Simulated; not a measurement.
All-electron atom: the indium ion In+ in [Kr] 4d10 6s2 (not the ground configuration). Calculated with a radial shooting solver on a logarithmic mesh with Libxc functionals: scalar-relativistic Kohn-Sham, exchange-only r2SCAN, spin-polarised, spherical densities, finite nucleus; meta-GGA in the generalised Kohn-Sham scheme; Fermi nuclear charge, rms radius 4.6156 fm.

Normalised radial functions P(r) = r R(r), r in bohr:

r,4s,4p,5s
0.004793,0.1817,0.0143,0.0650
0.006496,0.2193,0.0243,0.0784
0.008874,0.2554,0.0413,0.0913
0.01203,0.2790,0.0682,0.0997
0.01643,0.2764,0.1111,0.0987
0.02227,0.2284,0.1722,0.0815
0.03042,0.1133,0.2552,0.0403
0.04123,-0.0675,0.3460,-0.0245
0.05633,-0.2890,0.4174,-0.1036
0.07695,-0.4492,0.4065,-0.1604
0.1043,-0.4065,0.2470,-0.1437
0.1425,-0.0675,-0.0914,-0.0203
0.1931,0.4292,-0.4771,0.1571
0.2638,0.7063,-0.6474,0.2469
0.3575,0.3688,-0.3371,0.1057
0.4884,-0.4881,0.3952,-0.2094
0.6619,-1.1754,1.0444,-0.3856
0.9043,-1.1814,1.1647,-0.1736
1.226,-0.6951,0.7945,0.3050
1.674,-0.2399,0.3414,0.6965
2.269,-0.0472,0.0912,0.7374
3.1,-0.0041,0.0122,0.4786
4.235,-0.0001,0.0007,0.2036
5.74,0.0000,0.0000,0.0638
7.841,0.0000,0.0000,0.0093
10.63,0.0000,0.0000,0.0007
14.52,0.0000,0.0000,0.0000

4s: eigenvalue -140.16 eV, 3 radial nodes at r = 0.0372, 0.149, 0.414 bohr, <r> = 0.852 bohr, 90 % of the charge inside 1.23 bohr. 4p: eigenvalue -97.490 eV, 2 radial nodes at r = 0.132, 0.418 bohr, <r> = 0.924 bohr, 90 % of the charge inside 1.36 bohr. 5s (empty): eigenvalue -20.160 eV, 4 radial nodes at r = 0.0372, 0.148, 0.400, 1.02 bohr, <r> = 2.31 bohr, 90 % of the charge inside 3.36 bohr.

The run behind this took 0.25 s of wall time on one thread (processor not recorded).
